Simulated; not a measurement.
A made-up structure of C$_{2}$HOSi, doublet:

```
5
angstrom
C -0.2829 0.4714 -0.1442
Si -1.6404 -0.5835 -0.7684
C 0.6527 -0.3444 0.3174
O -1.2463 -2.3075 -0.8423
H -0.1683 1.5500 -0.1113
```

It is relaxed with PBE-D4/def2-SVP and then PBE0-D4/def2-TZVP. Atoms count as bonded within 1.22 times the sum of their covalent radii (H–H: 0.88 Å). The end point is not checked to be a true minimum.

Question: Does its bonding change? (A judgement: the text doesn't fix the answer.)

Answer: Computed: Yes. Formed: Si2–C3; broken: C1–Si2.

Where it ends: The first stage lowers the energy by 2.27 eV in 17 steps. It ends as C₂HOSi ([CH][C][Si][O]):
C1  (0.009, 1.041, 0.051)
Si2  (-1.352, -1.387, -1.108)
C3  (-0.492, 0.010, -0.330)
O4  (-1.315, -2.814, -0.574)
H5  (0.464, 1.937, 0.412)
(Å)

Labels in which every atom is bracketed show which atoms are joined, not bond orders.

For scale, one of the runs: PBE0-D4/def2-TZVP relaxation, 136 basis functions, launched by `dft run in.yaml --threads 2 --pin off --events-out ev --progress --plain --max-ram 4352MiB`. The run took about 21 s on 2 CPU threads of an Intel Xeon 6975P-C (shared host).
